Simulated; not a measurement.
Species: Am+. Configuration: [Rn] 5f7 7s1. All-electron calculation, scalar-relativistic Kohn-Sham, PBE, spin-polarised, spherical densities, point nucleus; open shells are filled with parallel spins first (spin-orbit coupling, left out, can overturn this in heavy ions). Program: a radial shooting solver on a logarithmic mesh with Libxc functionals.

Normalised radial functions P(r) = r R(r), r in bohr:

```
   r/bohr * 6p down (the largest magnitude, 0.844, reaches the edge; | marks zero)
 0.001609                             *
 0.002216                             *
 0.003051                             *
 0.004168                             |*
  0.00574                             |*
 0.007905                             | *
  0.01089                             |  *
  0.01487                             |   *
  0.02048                             |    *
   0.0282                             |    *
  0.03884                             |   *
  0.05306                             |*
  0.07307                         *   |
   0.1006                      *      |
   0.1386                         *   |
   0.1893                             |    *
   0.2607                             |         *
   0.3591                             |*
   0.4945                 *           |
   0.6755                 *           |
   0.9303                             |       *
    1.281                             |                        *
    1.764                             |                          *
     2.41                             |                *
    3.319                             |      *
    4.571                             |*
    6.295                             *
      8.6                             *
    11.84                             *
```

6p down: eigenvalue -27.156 eV, 4 radial nodes at r = 0.0570, 0.162, 0.371, 0.834 bohr, <r> = 1.76 bohr, 90 % of the charge inside 2.56 bohr.

The run behind this needed 0.31 s of wall time on one thread (processor not recorded).
